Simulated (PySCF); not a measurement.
C₂H₉ClOSi₂, SMILES CCO[SiH2][SiH2]Cl. Atoms are numbered in the order given.

```xyz
15

C      0.6317     4.0248     0.0000
C     -0.4690     2.9818     0.0000
O      0.1121     1.6859     0.0000
Si    -0.7482     0.2541     0.0000
Si     0.8503    -1.4555     0.0000
Cl    -0.2349    -3.2480     0.0000
H      1.2677     3.9114    -0.8914
H      0.2047     5.0402     0.0000
H      1.2677     3.9114     0.8914
H     -1.1162     3.1066    -0.8902
H     -1.1162     3.1066     0.8902
H     -1.6238     0.1448    -1.2083
H     -1.6238     0.1448     1.2083
H      1.7153    -1.4282     1.2120
H      1.7153    -1.4282    -1.2120
```
Charge 0, spin multiplicity 1.

Coordinates come from a B3LYP-D3(BJ)/def2-SVP optimisation. This is a generated structure with no PubChem entry under its InChIKey; it may be hypothetical. The values are those of a single conformer.

Method: r2SCAN/def2-TZVP (PySCF).

ESP charges are fitted to the potential on shells at 1.4 to 2.0 van der Waals radii. Atomic charges (e):

```tsv
atom	Löwdin	ESP fit	meta-Löwdin
C1	-0.31	?	-0.34
C2	-0.36	0.23	0.03
O3	0.05	?	-0.62
Si4	0.08	0.20	0.63
Si5	-0.09	?	0.44
Cl6	0.17	?	-0.31
H7	0.12	?	0.12
H8	0.12	?	0.12
H9	0.12	?	0.12
H10	0.12	0.03	0.09
H11	0.12	0.03	0.09
H12	-0.04	-0.04	-0.11
H13	-0.04	-0.04	-0.11
H14	-0.04	0.02	-0.08
H15	-0.04	0.02	-0.08
```

Q: Complete the blanks. (The exact figures need the calculation; the answer reports its results.)

A: 
- C1, ESP fit: -0.49
- O3, ESP fit: -0.25
- Si5, ESP fit: 0.03
- Cl6, ESP fit: -0.12
- H7, ESP fit: 0.14
- H8, ESP fit: 0.13
- H9, ESP fit: 0.14

Computed Mayer and Wiberg (Löwdin basis) orders of the bonds:
```
bond     Mayer  Wiberg
-------  -----  ------
C1–C2     1.00    1.33
C2–O3     0.93    1.46
O3–Si4    1.16    1.56
Si4–Si5   0.93    1.11
Si5–Cl6   1.10    1.78
C1–H7     0.97    0.90
C1–H8     0.96    0.90
C1–H9     0.97    0.90
C2–H10    0.96    0.88
C2–H11    0.96    0.88
Si4–H12   0.92    0.93
Si4–H13   0.92    0.93
Si5–H14   0.92    0.95
Si5–H15   0.92    0.95
```
